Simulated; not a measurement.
## One elementary step

Start structure (SiH6SeO, closed shell), relaxed at PBE0-D4/def2-TZVP:

```tsv
atom	x (Å)	y (Å)	z (Å)
Si1	-1.0879	-0.9991	0.2756
H2	-0.4437	-1.5266	-0.9618
H3	-2.4061	-1.6491	0.4613
H4	-0.1965	-1.3481	1.4192
O5	-1.3665	0.6162	0.1830
H6	2.3304	0.7860	0.4797
Se7	1.8471	1.8947	-0.3520
H8	-0.5839	1.1675	0.0516
H9	1.9072	1.0587	-1.5567
```

The step: SiH₄O ([OH][SiH3]) + H₂Se → SiH₄SeO ([OH][SiH2][SeH]) + H₂; bonds formed: Si1–Se7, H2–H6; bonds broken: Si1–H2, H6–Se7. Computed with an electronic-structure code (basis: def2-TZVPP and def2-QZVPP); correlated methods freeze the cores. Filled d shells of the heavier atoms are correlated. The def2 sets are not built for correlating such inner shells, so the correlated values are less sure here. Extrapolation: Hartree–Fock as exp(−7.88 √X), correlation as X^−2.97. Energies below are by CCSD(T) at an estimated basis limit (MP2 extrapolated from triple and quadruple zeta, plus CCSD(T) − MP2 in triple zeta).

Q: What are the electronic barrier and the energy of the step, from the start structure to the end structure? (An estimate is asked for; the value comes from the calculation.)

A: By the calculation: Barrier 1.850 eV; step energy -0.432 eV (downhill); reverse barrier, their difference, 2.281 eV. Barrier and step energy count from the start structure, the reverse barrier from the end structure.

The saddle point: One imaginary mode of 906i cm⁻¹.
| pair | start (Å) | saddle (Å) | end (Å) |
| --- | --- | --- | --- |
| Si1–Se7 | 4.17 | 2.73 | 2.28 |
| H2–H6 | 3.89 | 0.93 | 0.75 |
| Si1–H2 | 1.49 | 1.72 | 3.71 |
| H6–Se7 | 1.47 | 1.93 | 3.39 |

Zero-point energy (harmonic, PBE0-D4): ZPE is 1.465 eV at the start and 1.468 eV at the saddle, so the barrier goes from 1.850 to 1.853 eV.

T1 diagnostic: at most 0.012.

Labels in which every atom is bracketed show which atoms are joined, not bond orders.

For scale, one of the runs: CCSD(T)/def2-TZVPP, 205 basis functions, launched by `dft run in.yaml --threads 4 --pin off --events-out ev --progress --plain --max-ram 9574MiB`. Hardware: 4 CPU threads of an Arm Neoverse V1, shared host. Wall time 71 s; peak host memory 2.6 GiB.
